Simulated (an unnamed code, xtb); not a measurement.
One start, two levels: C2H5Si (intended: SMILES [CH2][Si]C), torsions set: C1-Si2-C3-H6 = 0 deg, H4-C1-Si2-C3 = 60 deg.

```xyz
8

C      0.0667    -0.4399    -1.7632
Si     0.3778    -1.0317    -0.1089
C      0.0347     0.1931     1.3232
H      0.6045     0.4225    -2.1318
H     -0.9469    -0.4804    -2.1437
H     -0.3234     1.1377     0.9185
H     -0.7331    -0.2026     1.9853
H      0.9199     0.4015     1.9206
```
Charge 0, spin multiplicity 2.

With GFN2-xTB in xtb 6.7.1 the first stationary point (minimum) lies 44.2 kJ/mol below the start; the intended bonds are there; point group C1.

Q: What does r2SCAN0/def2-TZVP, unrestricted as run in the unnamed code give from the same start?

A: The same connectivity: the first stationary point (minimum) lies 78.8 kJ/mol below the start; the intended bonds are there; point group Cs.
Distances (Å): C1–Si2 1.701, C1–H4 1.083, C1–H5 1.079, Si2–C3 1.872, C3–H6 1.089, C3–H7 1.087, C3–H8 1.087; angles (°): Si2–C1–H4 121.2, Si2–C1–H5 123.2, H4–C1–H5 115.6, C1–Si2–C3 123.1, Si2–C3–H6 107.9, Si2–C3–H7 111.3, Si2–C3–H8 111.3, H6–C3–H7 109.0, H6–C3–H8 109.0, H7–C3–H8 108.2. GFN2-xTB: This xTB method has no spin polarisation; the multiplicity only sets the occupations.
r2SCAN0: <S²> = 0.79. Bonds are judged by distance (1.2 times the sum of covalent radii, 1.32 for bridging hydrogen, 1.5 where pieces are held stiffly; atoms across a flat four-ring of two O, N, S or halogen bridges, and doubly bridged s-block atoms, are not joined).
